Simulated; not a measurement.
Reactions of BFH$_{3}$NS (`NB(F)S`).

Calculated with an electronic-structure code (gas phase, PBE0-D4/def2-TZVP geometries, no zero-point term in ΔE). CCSD(T)/CBS adds triple-zeta CCSD(T) − MP2 to the extrapolated MP2 energy (def2 sets, frozen cores). Small cases extrapolate CCSD(T) itself. Functionals use def2-TZVPP. No spin–orbit coupling; open shells (•) take unrestricted orbitals. Spin–orbit coupling would lower the free atoms: a little for B, F, S. Each species was taken in one conformer, which may not be the lowest.

```tsv
reaction	PBE0-D4 (eV)	ωB97X-V (eV)	CCSD(T)/CBS(def2) (eV)
`NB(F)S` + `BO` → `BOB(F)S` + NH₃	0.13	0.11	0.07
`NB(F)S` → `N[B]F`• + `[SH]`•	4.61	4.72	4.69
`NB(F)S` → `N[B]S`• + F•	7.05	7.26	7.29
`NB(F)S` + `C[SiH2]O` → `C[SiH2]OB(N)F` + H₂S	-0.67	-0.73	-0.74
`NB(F)S` → B• + F• + 3 H• + N• + S•	27.98	28.02	27.82
`NB(F)S` + `O[SiH3]` → `NB(S)O[SiH3]` + H–F	0.17	0.22	0.12
`NB(F)S` + H₂O → `NB(O)F` + H₂S	-0.53	-0.58	-0.56
`NB(F)S` + H₂ → `NBS` + H–F	1.04	1.10	1.02
`NB(F)S` + HCl → `NB(S)Cl` + H–F	0.46	0.54	0.46
`NB(F)S` + CH₃OH → `COB(N)F` + H₂S	-0.61	-0.68	-0.68
```

Largest T1 diagnostic: 0.014, for `N[B]F`•.

Extrapolated directly: `NB(F)S` → `N[B]S`• + F•; `NB(F)S` → B• + F• + 3 H• + N• + S•; `NB(F)S` + HCl → `NB(S)Cl` + H–F; `NB(F)S` + CH₃OH → `COB(N)F` + H₂S.

Wall times of runs on species here: PBE0-D4/def2-TZVP vibrational analysis (17 runs), 0.15 s to 2.1 min each. They ran on 2 threads of AMD EPYC 7R13 or Arm Neoverse V2 (where recorded), plus one NVIDIA H100 GPU for one of the runs. Some shared hosts and GPUs; development build.
